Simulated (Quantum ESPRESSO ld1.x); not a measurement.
Q: All-electron atom: Cf V in [Rn] 5f8. All-electron calculation, scalar-relativistic Kohn-Sham, revPBE, spin-unpolarised, spherical densities, point nucleus. Program: ld1.x of Quantum ESPRESSO 7.5. Some entries of the table are withheld. Estimate them.

orbital,occ.,eigenvalue (eV),<r^2> (bohr^2)
1s,2,-135886,0.0002169
2s,2,-26079.6,0.003215
2p,6,-21113.2,0.002992
3s,2,-6750.73,0.02063
3p,6,-5393.96,0.02279
3d,10,-4340.11,0.01909
4s,2,-1816.84,0.09393
4p,6,-1375.39,0.1119
4d,10,(1),0.1211
4f,14,-563.184,0.1158
5s,2,-450.262,0.3868
5p,6,-309.757,0.4976
5d,10,-173.542,0.6713
6s,2,-100.102,1.793
6p,6,-65.4147,2.686
5f,8,-48.8766,(2)

A: 
(1) 4d eigenvalue (eV): -974.102
(2) 5f <r^2> (bohr^2): 1.388

The run behind this needed 0.87 s on one thread of Intel Xeon at 2.6 GHz. The host was shared with other jobs.
